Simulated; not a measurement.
PBE against PBE0 for GeH5Si2 (charge +1), multiplicity 1. Each level is taken at its own relaxed geometries (where no basis is named, def2-TZVP; correlated levels with the program's default frozen cores; DFT functionals carry a dispersion term only where D3 is named).

The structure compared is the lowest at PBE0 among those that both levels reach and that pass the checks made (modes over 15 cm⁻¹, clear bonding, no singlet with degenerate open orbitals and, where defined, T1 under 0.022 for singlets or 0.03 for open shells and <S²> within 0.1 of the pure value). Its geometry at PBE:

```xyz
8

Ge     0.4798     1.3232    -1.7944
Si    -1.2075     0.2661    -0.2860
Si     1.2602    -0.1203     0.0889
H     -1.9359    -0.9547    -0.7331
H     -0.2114    -0.5821     0.7915
H     -1.8466     1.0814     0.7853
H      1.6847    -1.5213    -0.1900
H      1.7766     0.5077     1.3378
```
Charge +1, spin multiplicity 1.

| quantity | PBE | PBE0 | MP2 |
|---|---|---|---|
| mean Si–Ge bond (Å) | 2.498 | ? | 2.474 |
| shortest Si–H bond (Å) | 1.490 | ? | 1.470 |
| longest Si–H bond (Å) | 1.695 | ? | 1.673 |
| mean Si–Si bond (Å) | 2.526 | ? | 2.522 |
| highest mode (cm⁻¹) | 2214 | ? | 2357 |
| harmonic zero-point energy (kcal/mol) | 24.77 | ? | 26.60 |

### Question
Estimate the withheld PBE0 values from the levels shown.

### Answer

- mean Si–Ge bond (Å), PBE0: 2.481
- shortest Si–H bond (Å), PBE0: 1.479
- longest Si–H bond (Å), PBE0: 1.682
- mean Si–Si bond (Å), PBE0: 2.520
- highest mode (cm⁻¹), PBE0: 2288
- harmonic zero-point energy (kcal/mol), PBE0: 25.77

PBE − PBE0: mean Si–Ge bond (Å) +0.017; shortest Si–H bond (Å) +0.011; longest Si–H bond (Å) +0.013; mean Si–Si bond (Å) +0.006; highest mode (cm⁻¹) -74; harmonic zero-point energy (kcal/mol) -1.00.

The ab initio and DFT runs are restricted. MP2 started from a stationary point reached with PBE0/def2-TZVP. Only some starts were tried; other isomers or loose complexes may lie lower. Modes are matched by rank, not by symmetry. 

PBE0 is itself an approximate functional, so these are differences between two approximations. Differences are taken before rounding.
Bonds are judged by distance (1.2 times the sum of covalent radii, 1.32 for bridging hydrogen, 1.5 where pieces are held stiffly; atoms across a flat four-ring of two O, N, S or halogen bridges, and doubly bridged s-block atoms, are not joined).
